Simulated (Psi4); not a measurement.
thallium atom (Tl), doublet (core potentials on Tl).

Here is a job for Psi4.
```
memory 2 GB

molecule {
0 2
Tl    0.00000000    0.00000000    0.00000000
}

set {
  basis def2-tzvp
  reference uks
}

energy('cam-b3lyp')
print_variables()
```

Question: What number of basis functions does CAM-B3LYP/def2-TZVP give?

Answer: 50
